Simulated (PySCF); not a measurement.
# NMR parameters of ZnPh2

ZnPh2, C12H10Zn.

Bonds: Zn1-C2, Zn1-C13, C2-C3, C2-C7, C3-C4, C4-C5, C5-C6, C6-C7, C13-C14, C13-C18, C14-C15, C15-C16, C16-C17, C17-C18. C3 carries H8; C4 carries H9; C5 carries H10; C6 carries H11; C7 carries H12; C14 carries H19; C15 carries H20; C16 carries H21; C17 carries H22; C18 carries H23.

GIAO calculations in PySCF 2.14 on the PBE0-D3(BJ)/def2-SVP structure: isolated species, non-relativistic, equivalent atoms averaged; basis pcSseg-1 (pcSseg-2 on Zn).

(1) Give the isotropic shieldings (ppm) with B3LYP, PBE, PBE0.

(2) And the chemical shifts, against references computed in the same way?

(3) Which part of the shielding of Zn1 depends on the functional?

## Answers

(1) 
```tsv
atoms	environment	B3LYP	PBE	PBE0
Zn1	Zn bonded to 2 C	1574	1530	1605
C2/C13	carbon bonded to 2 C, Zn	30.1	34.3	37.8
C3/C7/C14/C18	carbon bonded to 2 C, H	35.4	39.4	41.1
C5/C16	carbon bonded to 2 C, H	43.9	47.4	49.5
C4/C6/C15/C17	carbon bonded to 2 C, H	45.0	48.5	50.6
H8/H12/H19/H23	hydrogen on a carbon bonded to 2 C	23.83	23.59	23.56
H10/H21	hydrogen on a carbon bonded to 2 C	24.02	23.81	23.76
H9/H11/H20/H22	hydrogen on a carbon bonded to 2 C	24.09	23.87	23.83
HOMO–LUMO gap (eV)	–	6.17	4.72	6.59
```

(2) 
```
         atoms  nucleus, reference  B3LYP    PBE   PBE0
        C2/C13            13C, TMS  149.1  145.8  146.7
 C3/C7/C14/C18            13C, TMS  143.8  140.6  143.3
        C5/C16            13C, TMS  135.3  132.6  134.9
 C4/C6/C15/C17            13C, TMS  134.3  131.5  133.8
H8/H12/H19/H23             1H, TMS   7.56   7.61   7.70
       H10/H21             1H, TMS   7.36   7.39   7.51
H9/H11/H20/H22             1H, TMS   7.29   7.33   7.44
```

(3) Diamagnetic: B3LYP 2530, PBE 2529, PBE0 2530 ppm; paramagnetic: B3LYP -956, PBE -999, PBE0 -925 ppm. The diamagnetic part, set mainly by inner electrons, hardly moves; the paramagnetic part goes with low-lying magnetically allowed excitations and carries the spread.

Wall-clock times with 23 atoms in the input: B3LYP/pcSseg-1 Zn:pcSseg-2 NMR shielding, 1.8 min; PBE0/pcSseg-1 Zn:pcSseg-2 NMR shielding, 1.9 min; PBE/pcSseg-1 Zn:pcSseg-2 NMR shielding, 2 min. They ran on 2 threads of Intel Xeon Platinum 8259CL. This isn't a like-for-like benchmark. The hosts were shared with other jobs.
